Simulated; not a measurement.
Someone meant to run WB97X/STO-3G on C$_{6}$H$_{13}$Te, charge +1, singlet, at a GFN2-xTB geometry (a state made from the parent by changing its charge) (all electrons, no relativity).

Here is a job for the program.
Input:
```yaml
crystal:
  periodic: [false, false, false]
  atoms:
    - {symbol: C, position_ang: [2.88581392, -0.17635400, -0.32100457]}
    - {symbol: C, position_ang: [1.47609199, -0.59400767, -0.29517756]}
    - {symbol: C, position_ang: [1.18297365, -1.99280922, -0.63149281]}
    - {symbol: Te, position_ang: [0.11509441, 0.81573092, 0.24036126]}
    - {symbol: C, position_ang: [-1.87692633, -0.19122215, 0.11807351]}
    - {symbol: C, position_ang: [-2.27418120, -0.45622763, -1.32139454]}
    - {symbol: C, position_ang: [-1.96296364, -1.40769291, 1.01877511]}
    - {symbol: H, position_ang: [3.25446843, -0.20950007, -1.35107075]}
    - {symbol: H, position_ang: [3.04280436, 0.82866931, 0.06962503]}
    - {symbol: H, position_ang: [3.50384557, -0.88791440, 0.23191562]}
    - {symbol: H, position_ang: [0.21492489, -2.12100394, -1.11001946]}
    - {symbol: H, position_ang: [1.16554119, -2.58028032, 0.29258010]}
    - {symbol: H, position_ang: [1.96548190, -2.41978865, -1.25773967]}
    - {symbol: H, position_ang: [-2.50279121, 0.60828121, 0.52633174]}
    - {symbol: H, position_ang: [-2.21454171, 0.44778509, -1.92511095]}
    - {symbol: H, position_ang: [-1.66540615, -1.22845368, -1.78615163]}
    - {symbol: H, position_ang: [-3.30783361, -0.79878699, -1.33676587]}
    - {symbol: H, position_ang: [-3.00643306, -1.71319875, 1.08220431]}
    - {symbol: H, position_ang: [-1.39719331, -2.24985537, 0.63013884]}
    - {symbol: H, position_ang: [-1.62262680, -1.18407982, 2.02860198]}
basis:
  gaussian:
    orbitals: STO-3G
hamiltonian:
  xc: {name: wB97X}
total_charge: 1
magnetization: {spin_polarized: true, initial_magnetization: 1}
```

What the program printed (banner, timings and long lists left out):

```
Error: a molecule whose nuclei and cores have a total charge of 101 cannot have a net charge of 1 together with 1 unpaired electrons
```

What went wrong, and how is it mended?

initial_magnetization was given the multiplicity, not the unpaired electrons. The program stops before any SCF cycle: `Error: a molecule whose nuclei and cores have a total charge of 101 cannot have a net charge of 1 together with 1 unpaired electrons`. Mend: 0.
```diff
 total_charge: 1
-magnetization: {spin_polarized: true, initial_magnetization: 1}
```
The mended run converges to -6782.82923 Eh.
